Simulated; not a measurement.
All-electron atom: the barium ion Ba9+ in [Kr] 4d10 5s1.

All-electron calculation, scalar-relativistic Kohn-Sham, LDA (Slater exchange, Perdew-Wang correlation), spin-polarised, spherical densities, finite nucleus; open shells are filled with parallel spins first (spin-orbit coupling, left out, can overturn this in heavy ions); Fermi nuclear charge, rms radius 4.8378 fm. Program: a radial shooting solver on a logarithmic mesh with Libxc functionals.

Energy parts (Ry):
| part | energy |
|---|---|
| total | -16217.4051 |
| kinetic | 17116.5406 |
| electron-nucleus | -38816.1689 |
| Hartree | 5856.5923 |
| exchange-correlation | -374.3691 |

Orbitals (lengths in bohr, moments of r in powers of bohr; <r^-3> diverges for s and p1/2):
1s up: occ. 1; eigenvalue (Ry) -2744.893; <r^4> 2.080e-06; <r^2> 0.0008899
1s down: occ. 1; eigenvalue (Ry) -2744.884; <r^4> 2.080e-06; <r^2> 0.0008899
2s up: occ. 1; eigenvalue (Ry) -441.7818; <r^4> 0.0003475; <r^2> 0.01423
2s down: occ. 1; eigenvalue (Ry) -441.7764; <r^4> 0.0003475; <r^2> 0.01423
2p up: occ. 3; eigenvalue (Ry) -397.3659; <r^-3> 7021; <r^4> 0.0002526; <r^2> 0.01130
2p down: occ. 3; eigenvalue (Ry) -397.3605; <r^-3> 7021; <r^4> 0.0002526; <r^2> 0.01130
3s up: occ. 1; eigenvalue (Ry) -100.4837; <r^4> 0.01443; <r^2> 0.09759
3s down: occ. 1; eigenvalue (Ry) -100.4760; <r^4> 0.01443; <r^2> 0.09759
3p up: occ. 3; eigenvalue (Ry) -86.23529; <r^-3> 1381; <r^4> 0.01506; <r^2> 0.09755
3p down: occ. 3; eigenvalue (Ry) -86.22754; <r^-3> 1381; <r^4> 0.01506; <r^2> 0.09754
3d up: occ. 5; eigenvalue (Ry) -65.47743; <r^-3> 190.1; <r^4> 0.01270; <r^2> 0.08385
3d down: occ. 5; eigenvalue (Ry) -65.47026; <r^-3> 190.1; <r^4> 0.01270; <r^2> 0.08384
4s up: occ. 1; eigenvalue (Ry) -26.89495; <r^4> 0.3741; <r^2> 0.5076
4s down: occ. 1; eigenvalue (Ry) -26.87818; <r^4> 0.3727; <r^2> 0.5069
4p up: occ. 3; eigenvalue (Ry) -22.26373; <r^-3> 295.4; <r^4> 0.4883; <r^2> 0.5728
4p down: occ. 3; eigenvalue (Ry) -22.24375; <r^-3> 295.9; <r^4> 0.4851; <r^2> 0.5714
4d up: occ. 5; eigenvalue (Ry) -15.50684; <r^-3> 33.36; <r^4> 0.7969; <r^2> 0.7079
4d down: occ. 5; eigenvalue (Ry) -15.47713; <r^-3> 33.52; <r^4> 0.7850; <r^2> 0.7035
5s up: occ. 1; eigenvalue (Ry) -10.37321; <r^4> 7.195; <r^2> 2.287
5s down: occ. 0; eigenvalue (Ry) -10.24025; <r^4> 7.191; <r^2> 2.282
5p up: occ. 0; eigenvalue (Ry) -8.92955; <r^-3> 68.68; <r^4> 10.11; <r^2> 2.703
5p down: occ. 0; eigenvalue (Ry) -8.79296; <r^-3> 68.82; <r^4> 10.21; <r^2> 2.710
6s up: occ. 0; eigenvalue (Ry) -5.50002; <r^4> 68.03; <r^2> 7.136
6s down: occ. 0; eigenvalue (Ry) -5.44731; <r^4> 70.12; <r^2> 7.251

The highest occupied level is 5s up at -141.13 eV. The spin density at the nucleus is 189.4 e/bohr^3 (1s 0.7, 2s 0.2, 3s -0.1, 4s -0.5, 5s 189.1). The density falls to 0.001 e/bohr^3 at r = 2.47 bohr. The electron density at the nucleus is 3.329e+05 e/bohr^3 (large components only). Spin moment in Bohr magnetons: 1. For comparison, the ionisation energy in NIST's Atomic Spectra Database is 146.5 eV (semi-empirical). In exact Kohn-Sham theory the highest level is minus the ionisation energy, but local and semilocal functionals leave it too shallow, through self-interaction and a potential that decays too fast; potentials with the right tail come closer. Summed over all electrons, <r^2> = 15.51 bohr^2, which gives a Langevin (diamagnetic) susceptibility term of -12.3 x 10^-6 cm^3/mol.

Timing: the run behind this took 0.2 s (wall time) on one thread (processor not recorded).
